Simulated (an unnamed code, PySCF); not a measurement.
Energy difference R1 + 2 R2 + R3 + 3 R4 → 6 P1 + P2, each structure at its B3LYP-D3(BJ)/def2-SVP stationary point, reached from a drawn start (curvature not checked).
R1: CH4 (SMILES C), charge 0, multiplicity 1.
P1, H2 (SMILES [H][H]) (charge 0, multiplicity 1):
| atom | x (Å) | y (Å) | z (Å) |
|---|---|---|---|
| H | 0.0000 | 0.0000 | 0.3804 |
| H | 0.0000 | 0.0000 | -0.3804 |
R2: H2O (SMILES O), charge 0, multiplicity 1.
R3, HCl (SMILES Cl) (charge 0, multiplicity 1):
```xyz
2

Cl     0.0000     0.0000     0.6448
H      0.0000     0.0000    -0.6448
```
R4, SiH4 (SMILES [SiH4]) (charge 0, multiplicity 1):
```xyz
5

Si     0.00000     0.00000     0.00000
H      0.86055     0.86055     0.86055
H     -0.86055    -0.86055     0.86055
H     -0.86055     0.86055    -0.86055
H      0.86055    -0.86055    -0.86055
```
P2, CH9ClO2Si3 (SMILES C[Si](Cl)(O[SiH3])O[SiH3]) (charge 0, multiplicity 1):
```xyz
16

Si    -0.090    -0.814    -0.336
O     -1.399     0.040     0.177
Si    -2.050     1.576     0.216
O      1.280    -0.229     0.369
Si     2.329     1.063     0.243
C     -0.303    -2.611     0.033
Cl     0.099    -0.492    -2.389
H     -3.515     1.450     0.438
H     -1.787     2.275    -1.073
H     -1.441     2.352     1.333
H      3.046     1.195     1.538
H      1.563     2.313    -0.035
H      3.308     0.827    -0.853
H     -0.383    -2.762     1.121
H     -1.217    -2.997    -0.443
H      0.558    -3.186    -0.339
```

P less R. No zero-point or thermal terms. One arrangement of each flexible species, with no search for the lowest.

Cores are frozen in the correlated methods. CBS(a, b) extrapolates the correlation energy as X⁻³ and adds the Hartree–Fock energy of set b.

Run with the unnamed code (Gaussian orbitals); PySCF for the D3/D4 terms. No computed number here is a measurement.

PBE/def2-TZVPP gives -342.0 kJ/mol for the reaction energy.

### Question
Predict the shift from PBE, with its sign, for: PBE-D3(BJ)/def2-TZVPP, r2SCAN/def2-TZVPP, B3LYP/def2-TZVPP, wB97M-V/def2-TZVPP, MP2/CBS(cc-pV(T+d)Z, cc-pV(Q+d)Z), MP2/CBS(cc-pV(T+d)Z, cc-pV(Q+d)Z) + ΔCCSD(T)/cc-pV(D+d)Z.

### Answer
PBE-D3(BJ)/def2-TZVPP -25.6; r2SCAN/def2-TZVPP -65.4; B3LYP/def2-TZVPP -8.6; wB97M-V/def2-TZVPP -59.5; MP2/CBS(cc-pV(T+d)Z, cc-pV(Q+d)Z) -103.2; MP2/CBS(cc-pV(T+d)Z, cc-pV(Q+d)Z) + ΔCCSD(T)/cc-pV(D+d)Z -56.5 kJ/mol. 0 of 6 lie above PBE; the widest gap is to MP2/CBS(cc-pV(T+d)Z, cc-pV(Q+d)Z).

The unnamed code is an electronic-structure program.
